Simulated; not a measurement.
`[AlH2][O][SnH2][SiH3]` + `C[SiH](O)Br` → `[CH3][SnH2][SiH3]` + `O[SiH](Br)[O][AlH2]`  (redistribution)

Isolated molecules relaxed with PBE0-D4/def2-TZVP; ΔE leaves out vibrations. CBS: MP2 limit from def2 TZ/QZ plus the TZ coupled-cluster correction, frozen cores. def2 core potentials past Kr. For Br, Sn outer-core shells are correlated without core-valence functions, which leaves a few kJ/mol of doubt a bond. Scalar relativity is left out up to krypton. One conformer a species, not always the lowest.

`[AlH2][O][SnH2][SiH3]`:

Z-matrix (Å, degrees):
```
Sn
O 1 1.962
Si 1 2.570 2 107.5
H 1 1.710 2 105.0 3 121.9
H 1 1.710 2 105.0 3 -121.9
Al 2 1.681 1 141.3 3 -1.9
H 3 1.488 1 109.6 2 -178.7
H 3 1.486 1 109.7 2 -58.9
H 3 1.485 1 109.8 2 61.4
H 6 1.590 2 118.5 1 -0.1
H 6 1.582 2 118.8 1 179.9
```

`C[SiH](O)Br`:

Cartesian coordinates in Å:
```
C 0.345 0.230 -1.127
Si -0.508 -0.263 0.442
O -0.294 0.806 1.663
Br 0.293 -2.261 1.045
H 0.141 -0.497 -1.916
H -0.012 1.210 -1.454
H 1.427 0.283 -0.987
H -1.970 -0.396 0.282
H 0.578 0.886 2.052
```

`[CH3][SnH2][SiH3]`:

Z-matrix (Å, degrees):
```
C
Sn 1 2.145
H 1 1.090 2 109.9
H 1 1.090 2 109.8 3 -120.0
H 1 1.090 2 109.9 3 120.0
Si 2 2.564 1 110.9 3 -60.2
H 2 1.713 1 109.0 3 178.4
H 2 1.713 1 109.0 3 61.2
H 6 1.487 2 111.1 1 179.8
H 6 1.488 2 110.2 1 59.5
H 6 1.488 2 110.2 1 -59.9
```

`O[SiH](Br)[O][AlH2]`:

```xyz
9

O    -1.310   -1.738   -0.392
Si   -0.111   -0.773   -0.924
Br    1.836   -1.841   -0.695
O     0.002    0.610   -0.119
Al    0.298    1.820    1.026
H    -1.178   -2.230    0.420
H    -0.362   -0.538   -2.352
H     0.589    3.271    0.485
H     0.237    1.419    2.551
```

```tsv
species	SCS-MP2/def2-TZVPP energy (Eh)
`[AlH2][O][SnH2][SiH3]`	-824.00860
`C[SiH](O)Br`	-2977.97132
`[CH3][SnH2][SiH3]`	-545.45915
`O[SiH](Br)[O][AlH2]`	-3256.55341
```

(1) Work out ΔE.

Largest T1 diagnostic among the species: 0.014.

## Answers

(1) ΔE = (-545.45915) + (-3256.55341) − (-824.00860) − (-2977.97132) = -0.03264 Eh = -85.7 kJ/mol. CCSD(T)/CBS gives -82.7 kJ/mol.

In def2-TZVPP, CCSD(T) changes the Hartree–Fock value by +7.9 kJ/mol (the triples alone add +2.7 kJ/mol) and MP2 changes it by +6.2 kJ/mol. From PBE to PBE0 (25 % exact exchange), in def2-TZVPP and without D4, ΔE moves by −7.9 kJ/mol.

Wall times of runs on species here (9 to 11 atoms): PBE0-D4/def2-TZVPP single point (4 runs), 1.1 to 6.5 s each; PBE0-D4/def2-TZVP relaxation (4 runs), 10 to 88 s each; PBE0-D4/def2-TZVP vibrational analysis (3 runs), 45 s to 3 min each; CCSD(T)/def2-TZVPP single point (4 runs), 32 s to 5.9 min each. They ran on 4 threads of various AMD EPYC and Arm Neoverse processors (where recorded). Some hosts were shared, so the times are rough. The program was a development build.
